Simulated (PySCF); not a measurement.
The aim was a calculation of C8H9, doublet, geometry from GFN2-xTB with M06L/STO-3G in PySCF.

Here is a job for PySCF.
```python
from pyscf import gto, scf, dft

mol = gto.Mole()
mol.atom = '''
C     2.91742590   -0.17673223    0.31672927
C     1.42943026   -0.08869902    0.16920062
C     0.80206715   -0.24088714   -1.06956699
C    -0.57238860   -0.14711991   -1.18853431
C    -1.38289773    0.10145606   -0.08961078
C    -2.87338756    0.18291683   -0.22275864
C    -0.76540901    0.25573044    1.15673240
C     0.58853417    0.15451996    1.22260028
H     3.37915226   -0.51513385   -0.60763733
H     3.17866171   -0.86730227    1.11669960
H     3,32692235    0.80022219    0.57312665
H     1.40921459   -0.43478628   -1.94365835
H    -1.02814033   -0.27008641   -2.16142229
H    -3.31720484    0.66572598    0.64450429
H    -3.29692110   -0.81842769   -0.31004307
H    -3.14799907    0.74228954   -1.11539295
H    -1.36393282    0.45038901    2.03507240
'''
mol.basis = 'sto-3g'
mol.spin = 1
mol.verbose = 4
mol.build()

mf = dft.UKS(mol)
mf.xc = 'm06l'
mf.kernel()
```

It wrote (shortened):

```
PySCF version 2.14.0

[INPUT] verbose = 4
[INPUT] num. atoms = 17
[INPUT] num. electrons = 57
[INPUT] charge = 0
[INPUT] spin (= nelec alpha-beta = 2S) = 1
[INPUT] symmetry False subgroup None
[INPUT] Mole.unit = angstrom
[INPUT] Symbol           X                Y                Z      unit          X                Y                Z       unit  Magmom
[...]
nuclear repulsion = 320.495631873678
number of shells = 33
number of NR pGTOs = 147
number of NR cGTOs = 49
basis = sto-3g
ecp = {}

******** <class 'pyscf.dft.uks.UKS'> ********
method = UKS
initial guess = minao
damping factor = 0
level_shift factor = 0
DIIS = <class 'pyscf.scf.diis.CDIIS'>
diis_start_cycle = 1
diis_space = 8
diis_damp = 0
SCF conv_tol = 1e-09
SCF conv_tol_grad = None
SCF max_cycles = 50
direct_scf = True
direct_scf_tol = 1e-13
number electrons alpha = 29  beta = 28
XC library pyscf.dft.libxc version 7.1.2
    S. Lehtola, C. Steigemann, M. J. T. Oliveira, and M. A. L. Marques,  SoftwareX 7, 1–5 (2018)
XC functionals = m06l
    Y. Zhao and D. G. Truhlar,  J. Chem. Phys. 125, 194101 (2006)
    Y. Zhao and D. G. Truhlar,  J. Chem. Phys. 125, 194101 (2006)
    Y. Zhao and D. G. Truhlar,  Theor. Chem. Acc. 120, 215 (2008)
radial grids:
    Treutler-Ahlrichs [JCP 102, 346 (1995); DOI:10.1063/1.469408] (M4) radial grids

becke partition: Becke, JCP 88, 2547 (1988); DOI:10.1063/1.454033
pruning grids: <function nwchem_prune>
grids dens level: 3
symmetrized grids: False
atomic radii adjust function: <function treutler_atomic_radii_adjust>
small_rho_cutoff = 0
Set gradient conv threshold to 3.16228e-05
tot grids = 201216
init E= -307.175897573501

cycle= 1 E= -305.437971151796  delta_E= 1.74  |g|= 0.317  |ddm|= 4.07
cycle= 2 E= -304.842585353915  delta_E= 0.595  |g|= 0.866  |ddm|= 2.47
cycle= 3 E= -305.441505252119  delta_E= -0.599  |g|= 0.358  |ddm|= 0.989
cycle= 4 E= -305.392245105089  delta_E= 0.0493  |g|= 0.36  |ddm|= 2.24
cycle= 5 E= -305.429924860238  delta_E= -0.0377  |g|= 0.294  |ddm|= 0.176
cycle= 6 E= -305.418862728039  delta_E= 0.0111  |g|= 0.388  |ddm|= 2.23
cycle= 7 E= -305.426759228539  delta_E= -0.0079  |g|= 0.377  |ddm|= 0.0247
cycle= 8 E= -305.439319563893  delta_E= -0.0126  |g|= 0.359  |ddm|= 0.0418
cycle= 9 E= -305.405863094504  delta_E= 0.0335  |g|= 0.332  |ddm|= 2.23
cycle= 10 E= -305.422247157793  delta_E= -0.0164  |g|= 0.302  |ddm|= 0.0695
cycle= 11 E= -305.429677995998  delta_E= -0.00743  |g|= 0.374  |ddm|= 2.23
cycle= 12 E= -306.091572247198  delta_E= -0.662  |g|= 0.0698  |ddm|= 1.58
cycle= 13 E= -306.095942816228  delta_E= -0.00437  |g|= 0.0444  |ddm|= 0.113
cycle= 14 E= -306.097736657174  delta_E= -0.00179  |g|= 0.0263  |ddm|= 0.0826
cycle= 15 E= -306.098378818862  delta_E= -0.000642  |g|= 0.00954  |ddm|= 0.0508
cycle= 16 E= -306.098462369814  delta_E= -8.36e-05  |g|= 0.00484  |ddm|= 0.0212
cycle= 17 E= -306.098468908144  delta_E= -6.54e-06  |g|= 0.0049  |ddm|= 0.00777
cycle= 18 E= -306.098483719246  delta_E= -1.48e-05  |g|= 0.00315  |ddm|= 0.00669
cycle= 19 E= -306.098490826671  delta_E= -7.11e-06  |g|= 0.00154  |ddm|= 0.00613
cycle= 20 E= -306.098492855766  delta_E= -2.03e-06  |g|= 0.000855  |ddm|= 0.00507
cycle= 21 E= -306.098493619927  delta_E= -7.64e-07  |g|= 0.000207  |ddm|= 0.0021
cycle= 22 E= -306.098493702473  delta_E= -8.25e-08  |g|= 6.24e-05  |ddm|= 0.000833
cycle= 23 E= -306.098493711782  delta_E= -9.31e-09  |g|= 2.75e-05  |ddm|= 0.000278
cycle= 24 E= -306.098493713593  delta_E= -1.81e-09  |g|= 1.68e-05  |ddm|= 0.000148
cycle= 25 E= -306.098493713883  delta_E= -2.9e-10  |g|= 4.83e-06  |ddm|= 5.02e-05
Extra cycle  E= -306.098493713868  delta_E= 1.46e-11  |g|= 7.05e-06  |ddm|= 1.72e-05
converged SCF energy = -306.098493713868  <S^2> = 1.7965096  2S+1 = 2.8611254
```

Find the mistake and give the fix.

A coordinate of atom 11 has a decimal comma. The run ends without an error, but with the wrong result: -306.09849 Eh against -306.30892 Eh for the correct input (132.0 kcal/mol). Signs: nuclear repulsion 320.50 Eh in place of 330.84 Eh; <S^2> 1.80 in place of 0.77. Mend: use a decimal point.
```diff
-H     3,32692235    0.80022219    0.57312665
+    H     3.32692235    0.80022219    0.57312665
```
